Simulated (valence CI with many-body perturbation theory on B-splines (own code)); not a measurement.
**At¹²⁺: what the settings do**

Calculated by valence CI with perturbative core correlation (CI+MBPT): five valence electrons over a frozen Dirac-Fock core [Xe] 4f14, radial functions for each j: 6 s, 6 p, 5 d, 5 f, 1 g, with the one-electron correlation potential Σ1 (screened to all orders), the two-electron term Σ2, the three-electron term Σ3, Breit, model QED; selected single and double excitations, second order for the rest, scaled by the run's own slope (own B-spline code, finite nucleus).

No measured levels were compared; by estimate terms of the open shell hold to 2 to 4 % of their energy, and close levels can change places. Only levels of the ground parity were solved; by the run's estimate the other parity begins above the list, which can be wrong where configurations are misplaced.

The reference run has the lowest level (5d3/2^4 5d5/2) J=5/2 and an ionisation energy of 236.489 eV. Its largest variational space holds 10000 state functions.

Levels are named by their leading jj configuration (3d3/2^4 stands for four electrons in 3d with j = 3/2), which in mixed levels can hold well under half, so a name can repeat and another be missing. Letters in brackets count levels of one name in rising energy.

Changed runs:
A. cutoff of virtual states (hartree) 14450 → 960; Davidson tolerance 2e-05 → 0.0003
B. hole-hole ladder in Σ2 on → off
C. Breit term on → off; QED terms on → off
D. box radius (bohr) 12.062 → 0.77 (bad on purpose)

Excitation energies of the reference run in cm⁻¹, and shifts in cm⁻¹:

| Level | Reference | A | B | C |
| --- | --- | --- | --- | --- |
| (5d3/2^3 5d5/2^2) J=5/2 [a] | 26264 | -6.8 | -301 | +291 |
| (5d3/2^3 5d5/2^2) J=7/2 [a] | 42548 | -8.6 | -400 | +389 |
| (5d3/2^3 5d5/2^2) J=3/2 [a] | 44136 | -8.6 | +605 | +352 |
| (5d3/2^3 5d5/2^2) J=11/2 | 46126 | -8.6 | -1177 | +472 |
| (5d3/2^3 5d5/2^2) J=9/2 | 50114 | -10 | -710 | +472 |
| (5d3/2^3 5d5/2^2) J=5/2 [b] | 51645 | -11 | -72 | +500 |
| (5d3/2^3 5d5/2^2) J=1/2 | 54570 | -11 | +920 | +458 |
| (5d3/2^3 5d5/2^2) J=7/2 [b] | 61103 | -10 | +193 | +433 |
| (5d3/2^2 5d5/2^3) J=5/2 [a] | 68732 | -17 | +336 | +738 |
| (5d3/2^3 5d5/2^2) J=3/2 [b] | 75348 | -13 | +1670 | +543 |
| (5d3/2^2 5d5/2^3) J=7/2 [a] | 75780 | -20 | -458 | +879 |
| (5d3/2^2 5d5/2^3) J=11/2 | 78339 | -20 | -1838 | +956 |
| Ionisation energy (eV) | 236.489 | -0.010 | -0.120 | -0.009 |

Run D: It gave no result. The program said: "need at least one array to concatenate".

Timing: 5 timed runs behind this (1 unconverged or failed) lasted 30 s to 2.2 min of wall time each (median 2 min), on one thread of Arm Neoverse V1. The hosts were shared with other jobs, which can slow a run.
